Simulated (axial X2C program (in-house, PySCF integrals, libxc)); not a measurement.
## FlC: from the spin-free to the two-component result

Computed with an in-house relativistic program for diatomic molecules. Spin-free means the one-electron spin-free X2C Hamiltonian; two-component (2c) means X2C with spin–orbit coupling and atomic mean-field two-electron Coulomb and Gaunt terms, so the difference of the two also holds small scalar two-electron terms. Basis: Fl dyall-v2z [12s14p11d7f], C dyall-v2z [6s5p1d] (cores contracted in-house); Gaussian nuclei, density fitting, unrestricted open shells. Masses: Fl 289 u (mass number), C 12.000 u.

Spin-free state: M_S = 1, Λ = 1 (beyond evenly filled blocks: σα, π+α, π+β, π-α); fragments Fl + C.

```tsv
level	Re (Å)	ωe (cm⁻¹)	De (eV)	μ (D)
PBE0	2.227	481.4	2.495	-3.81
r2SCAN	2.242	481.8	2.427	-3.69
M06	2.251	488.0	2.840	-3.84
```

Dipoles are positive if C is the positive end.

Two-component determinant lowest at the distance of the search:

Ω = 1 (⟨Sz⟩ = 0.91, ⟨Lz⟩ = 0.09 at PBE0); fragments Fl + C.

| level | Re (Å) | ωe (cm⁻¹) | De (eV) | μ (D) |
| --- | --- | --- | --- | --- |
| PBE0 | 2.360 | 319.1 | 0.692 | -2.98 |
| r2SCAN | 2.380 | 310.7 | 0.853 | -3.19 |
| M06 | 2.455 | 258.4 | 0.574 | -3.03 |

Problem. From the two tables, how do the constants change at the PBE0 level (2c against spin-free)?

Solution. At the PBE0 level Re increases by 0.133 Å and ωe falls by 162.3 cm⁻¹; De is not compared, since the atomic limits differ or miss part of their spin–orbit lowering. The two determinants differ in configuration, so these shifts compare two states and are not the spin–orbit effect on one state.

The state is one determinant whose occupation by symmetry is held fixed; it was picked as the lowest of a PBE0 search that is not exhaustive. De is counted from the lowest determinant-based energies of the atoms at the same level, without counterpoise correction. Density functionals use the spin component along the axis (collinear). A 2c atom that is not at its ground J level misses part of its spin–orbit lowering, and De is too large by that part (0.04 eV or less for light atoms). This holds for PBE0, r2SCAN, M06. PBE0 can misorder states that lie within some tenths of an eV, so this need not be the ground state of the molecule. The nearest other spin-free determinant of the search, M_S = 1, Λ = 0, lies 0.17 eV up at the distance of the search. The functionals have no current-density term, which raises determinants with orbital currents, atoms included. With several unpaired electrons one determinant need not be a pure state. Open-shell Ω = 0 determinants with evenly filled partner blocks cannot be reached by this program, so the Ω shown need not be the lowest component. The determinant is spin-polarised beyond a pure state at some levels (its spin-free form has ⟨S²⟩ too high), which makes Re and μ there less reliable.

Cost: 6 timed runs behind this (inputs of 2 atoms) took 8.7 to 20 s of wall time each (median 12 s), on one thread of Arm Neoverse N1. The hosts were shared with other jobs, which can slow a run.
